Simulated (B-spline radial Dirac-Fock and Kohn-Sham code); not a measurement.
## Cm⁶¹⁺: scattering cross sections and density moments

System: curium as Cm⁶¹⁺, [Ar] 3d10 4s2 4p5.

Calculated with an atomic code on a B-spline grid, using Dirac-Fock densities.

```
Sum of ⟨r⟩                          : 4.778 bohr
Sum of ⟨r²⟩                         : 1.019 bohr²
Sum of ⟨1/r⟩                        : 716.07 per bohr
Langevin diamagnetic susceptibility : -0.807 × 10⁻⁶ cm³/mol
Lamb shielding (α²/3)Σ⟨1/r⟩         : 12710 ppm
```

Coherent scattering is the Thomson cross section weighted by f₀², without anomalous dispersion; incoherent scattering is Klein-Nishina weighted by S. The Lamb formula is the non-relativistic shielding expression. Electron correlation is left out. A dash stands where the photon energy is too low for the impulse approximation behind that column.

| hν (keV) | coherent (b) | incoherent (b) | incoherent per electron (b) |
| --- | --- | --- | --- |
| 1 | 813.8 | – | – |
| 2 | 810.4 | – | – |
| 8.0478 | 747.4 | – | – |
| 10 | 715.2 | – | – |
| 50 | 211.4 | 8.245 | 0.236 |
| 100 | 78.22 | 10.97 | 0.313 |
| 500 | 4.946 | 9.391 | 0.268 |
| 1000 | 1.336 | 7.162 | 0.205 |

Incoherent scattering overtakes coherent scattering between 100 and 500 keV.
